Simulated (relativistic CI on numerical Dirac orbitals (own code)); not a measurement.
## Calculated levels, Cm LVI

Method of calculation: Dirac-Coulomb-Breit CI, KLI orbitals optimised for each configuration, model QED, unscaled Slater integrals (own radial code, finite nucleus).

Configuration list (outside the closed core [Ar] 3d10): 4s²4p⁶4d⁵, 4s²4p⁶4d⁴4f, 4s²4p⁵4d⁶, 4s4p⁶4d⁵4f, 4p⁶4d⁷, 4p⁵4d⁸, 4s²4p⁶4d³5s², 4s²4p⁶4d²4f5s², 4s4p⁶4d³4f5s². Double excitations out of closed p, d and f shells are left out; levels of such configurations are missing from the list, as are those of other unlisted configurations, and high levels can miss mixing partners.

The lowest level is 4s²4p⁶4d⁵ ²D5/2, with 27 % of that term; Hund's rules for 4s²4p⁶4d⁵ give ⁶S with J = 5/2, of which the calculation keeps J, while another term leads.

```tsv
No.	Configuration	Term	J	E (10³ cm⁻¹)	%	Lifetime (s)	jj configuration (%)
1	4s²4p⁶4d⁵	²D	5/2	0.0	27		4d5/2 (99)
2	4s²4p⁶4d⁵	⁶S	5/2	509.2	31	2.54e-07	4d3/2^3 4d5/2^2 (98)
3	4s²4p⁶4d⁵	⁴G	7/2	565.2	30	5.64e-07	4d3/2^3 4d5/2^2 (100)
4	4s²4p⁶4d⁵	⁴D	3/2	573.9	37	2.70e-07	4d3/2^3 4d5/2^2 (100)
5	4s²4p⁶4d⁵	²H	11/2	575.0	47		4d3/2^3 4d5/2^2 (100)
6	4s²4p⁶4d⁵	²G	9/2	600.8	36	3.69e-04	4d3/2^3 4d5/2^2 (99)
7	4s²4p⁶4d⁵	²D	5/2	620.3	40	1.82e-05	4d3/2^3 4d5/2^2 (99)
8	4s²4p⁶4d⁵	²F	7/2	639.5	40	1.28e-05	4d3/2^3 4d5/2^2 (99)
9	4s²4p⁶4d⁵	²S	1/2	642.2	36	7.79e-05	4d3/2^3 4d5/2^2 (97)
10	4s²4p⁶4d⁵	²D	3/2	728.4	66	4.30e-06	4d3/2^3 4d5/2^2 (97)
11	4s²4p⁶4d⁵	⁶S	5/2	1067.6	39	1.34e-07	4d3/2^2 4d5/2^3 (98)
12	4s²4p⁶4d⁵	⁴D	7/2	1113.4	52	2.30e-07	4d3/2^2 4d5/2^3 (100)
13	4s²4p⁶4d⁵	⁴G	11/2	1118.1	51	3.44e-07	4d3/2^2 4d5/2^3 (100)
14	4s²4p⁶4d⁵	⁴G	9/2	1126.7	65	3.43e-07	4d3/2^2 4d5/2^3 (99)
15	4s²4p⁶4d⁵	²I	13/2	1146.3	100	1.75e-06	4d3/2^2 4d5/2^3 (100)
16	4s²4p⁶4d⁵	⁴D	1/2	1147.9	79	1.84e-07	4d3/2^2 4d5/2^3 (99)
17	4s²4p⁶4d⁵	⁴P	3/2	1155.8	54	1.44e-07	4d3/2^2 4d5/2^3 (99)
18	4s²4p⁶4d⁵	²F	5/2	1161.0	42	2.51e-07	4d3/2^2 4d5/2^3 (99)
19	4s²4p⁶4d⁵	²H	9/2	1188.2	53	2.28e-07	4d3/2^2 4d5/2^3 (100)
20	4s²4p⁶4d⁵	²G	7/2	1200.9	61	7.10e-07	4d3/2^2 4d5/2^3 (100)
21	4s²4p⁶4d⁵	⁴F	5/2	1206.8	66	2.07e-07	4d3/2^2 4d5/2^3 (100)
22	4s²4p⁶4d⁵	²D	3/2	1209.8	82	5.37e-07	4d3/2^2 4d5/2^3 (97)
23	4s²4p⁶4d⁵	⁴P	1/2	1239.5	50	2.97e-07	4d3/2^2 4d5/2^3 (95)
24	4s²4p⁶4d⁵	²G	7/2	1242.2	49	4.30e-07	4d3/2^2 4d5/2^3 (99)
25	4s²4p⁶4d⁵	²G	9/2	1283.7	81	7.89e-07	4d3/2^2 4d5/2^3 (99)
26	4s²4p⁶4d⁵	²P	3/2	1352.7	74	7.58e-07	4d3/2^2 4d5/2^3 (99)
27	4s²4p⁶4d⁵	²D	5/2	1375.3	82	4.95e-07	4d3/2^2 4d5/2^3 (98)
28	4s²4p⁶4d⁵	⁴P	5/2	1681.3	33	9.33e-08	4d3/2 4d5/2^4 (99)
29	4s²4p⁶4d⁵	²F	7/2	1728.7	28	1.34e-07	4d3/2 4d5/2^4 (100)
30	4s²4p⁶4d⁵	²H	11/2	1738.9	53	1.76e-07	4d3/2 4d5/2^4 (100)
31	4s²4p⁶4d⁵	⁴D	3/2	1740.5	33	1.09e-07	4d3/2 4d5/2^4 (100)
32	4s²4p⁶4d⁵	²G	9/2	1769.7	48	1.88e-07	4d3/2 4d5/2^4 (99)
33	4s²4p⁶4d⁵	²D	5/2	1792.6	56	1.75e-07	4d3/2 4d5/2^4 (98)
34	4s²4p⁶4d⁵	²G	7/2	1807.4	48	1.87e-07	4d3/2 4d5/2^4 (99)
35	4s²4p⁶4d⁵	²P	1/2	1835.6	40	1.85e-07	4d3/2 4d5/2^4 (97)
36	4s²4p⁶4d⁵	²D	3/2	1915.9	73	1.55e-07	4d3/2 4d5/2^4 (98)
37	4d⁴(3P)4f	⁴G°	5/2	2328.3	29	3.67e-10	4d3/2^4 4f5/2 (97)
38	4s²4p⁶4d⁵	²D	5/2	2334.8	35	8.35e-08	4d5/2^5 (99)
39	4p⁵4d⁶(3P)	⁴D°	7/2	2509.6	16	7.01e-11	4d3/2^4 4f7/2 (53)
40	4p⁵4d⁶(3F)	⁴G°	11/2	2527.0	43	4.94e-11	4p3/2^3 4d5/2^2 (97)
41	4p⁵4d⁶(1D)	²D°	5/2	2563.9	31	4.49e-11	4p3/2^3 4d5/2^2 (96)
42	4p⁵4d⁶(3F)	⁴F°	9/2	2584.3	39	4.50e-11	4p3/2^3 4d5/2^2 (97)
43	4p⁵4d⁶(3P)	⁴D°	7/2	2629.9	25	5.09e-12	4p3/2^3 4d5/2^2 (57)
44	4p⁵4d⁶(1D)	²P°	1/2	2631.3	41	4.61e-11	4p3/2^3 4d5/2^2 (96)
45	4p⁵4d⁶(3F)	⁴D°	7/2	2691.6	25	3.38e-12	4p3/2^3 4d5/2^2 (78)
46	4p⁵4d⁶(3F)	²D°	5/2	2693.7	17	2.13e-12	4p3/2^3 4d5/2^2 (62)
47	4p⁵4d⁶(1S)	²P°	3/2	2708.7	18	2.24e-12	4p3/2^3 4d5/2^2 (71)
48	4p⁵4d⁶(1S)	²P°	3/2	2734.0	36	3.32e-11	4p3/2^3 4d5/2^2 (94)
49	4d⁴(5D)4f	⁶H°	5/2	2846.4	24	3.47e-11	4d3/2^3 4d5/2 4f5/2 (95)
50	4d⁴(5D)4f	⁶H°	7/2	2860.2	26	1.60e-10	4d3/2^3 4d5/2 4f5/2 (96)
51	4d⁴(3P)4f	⁴F°	3/2	2864.3	38	2.82e-10	4d3/2^3 4d5/2 4f5/2 (98)
52	4d⁴(1G)4f	²I°	11/2	2872.0	28	2.68e-10	4d3/2^3 4d5/2 4f5/2 (98)
53	4d⁴(3F)4f	⁴I°	9/2	2888.4	25	2.11e-10	4d3/2^3 4d5/2 4f5/2 (97)
54	4d⁴(1D)4f	²G°	7/2	2912.1	22	1.08e-10	4d3/2^3 4d5/2 4f5/2 (97)
55	4d⁴(1D)4f	²F°	5/2	2915.7	28	4.17e-10	4d3/2^3 4d5/2 4f5/2 (97)
56	4d⁴(1G)4f	²H°	9/2	2919.1	26	4.26e-10	4d3/2^3 4d5/2 4f5/2 (95)
57	4d⁴(1G)4f	²K°	13/2	2919.4	27	5.94e-09	4d3/2^3 4d5/2 4f5/2 (96)
58	4d⁴(1D)4f	²D°	3/2	2935.6	22	7.87e-11	4d3/2^3 4d5/2 4f5/2 (95)
59	4d⁴(3D)4f	⁴P°	1/2	2948.1	28	7.20e-10	4d3/2^3 4d5/2 4f5/2 (94)
60	4d⁴(3G)4f	⁴H°	7/2	2965.4	25	8.05e-11	4d3/2^3 4d5/2 4f5/2 (94)
61	4d⁴(1D)4f	²H°	9/2	2985.1	20	2.01e-10	4d3/2^3 4d5/2 4f5/2 (89)
62	4d⁴(3F)4f	⁴G°	5/2	2999.7	25	2.55e-10	4d3/2^3 4d5/2 4f5/2 (93)
63	4s²4p⁶4d⁴4f	²I°	11/2	3009.8	21	4.42e-10	4d3/2^3 4d5/2 4f5/2 (91)
64	4d⁴(3F)4f	⁴F°	3/2	3015.8	32	6.19e-10	4d3/2^3 4d5/2 4f5/2 (94)
65	4d⁴(3F)4f	⁴D°	1/2	3016.4	43	4.42e-10	4d3/2^3 4d5/2 4f5/2 (91)
66	4d⁴(3P)4f	⁴G°	9/2	3025.7	19	1.70e-10	4d3/2^3 4d5/2 4f7/2 (80)
67	4d⁴(3P)4f	²D°	5/2	3036.6	12	1.24e-10	4d3/2^3 4d5/2 4f7/2 (71)
68	4d⁴(3P)4f	²G°	7/2	3047.6	11	3.79e-11	4d3/2^3 4d5/2 4f7/2 (50)
69	4p⁵4d⁶(5D)	⁶F°	11/2	3064.2	41	5.49e-11	4p3/2^3 4d3/2^3 4d5/2^3 (89)
70	4d⁴(3F)4f	⁴D°	7/2	3071.1	19	2.91e-11	4d3/2^3 4d5/2 4f7/2 (65)
```

Energies count from the lowest computed level; ° marks odd parity; lifetimes are radiative, by E1, M1, E2, M2, E3 decay to levels of this space only; some are left blank where a channel outside the calculation adds to the decay or the decay crosses a small, uncertain gap. Percentages are summed over parent terms; the parents shown are those of the largest component, closed shells are left out there. Filled j subshells are mostly left out of the jj labels.

The mean weight of the leading LS term, summed over parents, in these 70 levels is 40 %, and that of the leading jj configuration (from the same eigenvectors) 93 %, so jj coupling describes them better and the LS labels are nominal.

At this charge energies of transitions that change n are usually good to better than 1 %, and those within a shell (Δn = 0) to a few per cent.

LS names give the leading component of a level, which can be under half, so a name can repeat, a term be missing and a line seem to break the LS rules.

The calculation behind this took 1.5 s of wall time on one thread of Intel Xeon Platinum 8375C (Ice Lake). The host was shared, so the time is rough.
